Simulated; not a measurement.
H$_{3}$Si, charge +1, singlet, geometry from GFN2-xTB (a state made from the parent by changing its charge); the program with CAM-B3LYP/def2-SVP.

The program was given this input:
Input:
```yaml
crystal:
  periodic: [false, false, false]
  atoms:
    - {symbol: Si, position_ang: [-0.00000000, 0.00000000, 0.00000000]}
    - {symbol: H, position_ang: [-0.62465416, 1.32501273, -0.00175115]}
    - {symbol: H, position_ang: [1.45896702, -0.12200863, -0.04882359]}
    - {symbol: H, position_ang: [-0.83431286, -1.20300410, 0.05057475]}
basis:
  gaussian:
    orbitals: def2-SVP
hamiltonian:
  xc: cam_b3lyp
total_charge: 1
accuracy: high
```

The log (banner, timings and long lists left out):

```
Functional definition: CAM-B3LYP
620 factors; integrals over basis functions are off by at most 2.7e-9 eV
202 factors; integrals over basis functions are off by at most 2.7e-9 eV
mean field evaluation 1: about -7913.9101 eV, gradient 5.7e0 eV
mean field evaluation 2: about -7914.0048 eV, gradient 3.6e-1 eV
mean field evaluation 4: about -7914.0039 eV, gradient 3.5e-1 eV
mean field evaluation 8: about -7914.0045 eV, gradient 1.2e-3 eV
mean field evaluation 16: about -7914.0045 eV, gradient 7.1e-9 eV
mean field -7914.00451508 eV, -290.8343016244 hartree, gradient 7.1e-9 eV, S^2 0.000000; 0 other end points of the search recorded, 0 dependent functions left out
reference -7914.00453008 eV, -290.8343021756 hartree; 8, 8 occupied and 25, 25 virtual orbitals, 620 factors
Total energy: -7914.00453008 eV, -290.8343021756 hartree
```
